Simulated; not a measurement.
Th+, configuration [Rn] 6d2 7s1 (not the ground configuration). Calculated with a radial shooting solver on a logarithmic mesh with Libxc functionals: scalar-relativistic Kohn-Sham, PBEsol, spin-unpolarised, spherical densities, finite nucleus; Fermi nuclear charge, rms radius 5.7848 fm.

Local quantities along the radius. ELF = 1/(1 + alpha^2) is the electron localisation function; alpha = (tau - tau_W)/tau_unif compares the Pauli kinetic energy density with that of the uniform gas. tau is taken from the large components.

r (bohr)	ELF	alpha
0.001053	1.000	0.02183
0.00145	0.999	0.02551
0.001981	0.999	0.03118
0.002728	0.998	0.04089
0.003727	0.997	0.05783
0.005132	0.992	0.09196
0.007011	0.974	0.1646
0.009655	0.894	0.3451
0.0133	0.624	0.7757
0.01816	0.355	1.347
0.02502	0.416	1.184
0.03417	0.675	0.6937
0.04706	0.724	0.6170
0.0643	0.455	1.095
0.08854	0.406	1.210
0.121	0.690	0.6700
0.1666	0.523	0.9551
0.2294	0.349	1.364
0.3134	0.705	0.6462
0.4316	0.528	0.9460
0.5896	0.360	1.334
0.812	0.659	0.7194
1.109	0.395	1.238
1.528	0.493	1.014
2.087	0.595	0.8246
2.874	0.270	1.646
3.958	0.206	1.960
5.407	0.134	2.542
7.446	0.015	8.161
10.17	0.000	73.53

On this mesh the ELF has minima near r = 0.021, 0.075, 0.20, 0.50, 1.3 bohr, which separate the shells, and maxima near 0.040 (0.74), 0.12 (0.69), 0.31 (0.71), 0.81 (0.66), 1.8 (0.63).

Timing: the run behind this took 0.23 s of wall time on one thread of Arm Neoverse N1. The host was shared with other jobs, which can slow a run.
